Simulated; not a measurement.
Cl$_{2}$Cu (SMILES [Cl][Cu][Cl]), doublet, at a GFN2-xTB geometry (such geometries of metal compounds can be far from the true shape).

The program was given this input:
Input:
```yaml
crystal:
  periodic: [false, false, false]
  atoms:
    - {symbol: Cu, position_ang: [0.00000000, 0.00000000, 0.00000000]}
    - {symbol: Cl, position_ang: [-0.00000000, -0.00000000, -2.03485924]}
    - {symbol: Cl, position_ang: [0.00000000, 0.00000000, 2.03485924]}
basis:
  gaussian:
    orbitals: pcseg-2
hamiltonian:
  xc: pbe
magnetization: {spin_polarized: true, initial_magnetization: 1}
```

### Question
Estimate the number of basis functions that PBE/pcseg-2 returns for this input.

### Answer
124

### Question
What total energy does PBE/pcseg-2 give?

### Answer
-2560.4711 Eh

### Question
Estimate the <S^2> that PBE/pcseg-2 returns for this input.

### Answer
0.752

### Question
Roughly what does it cost on one core?

### Answer
very roughly 16 core-seconds.
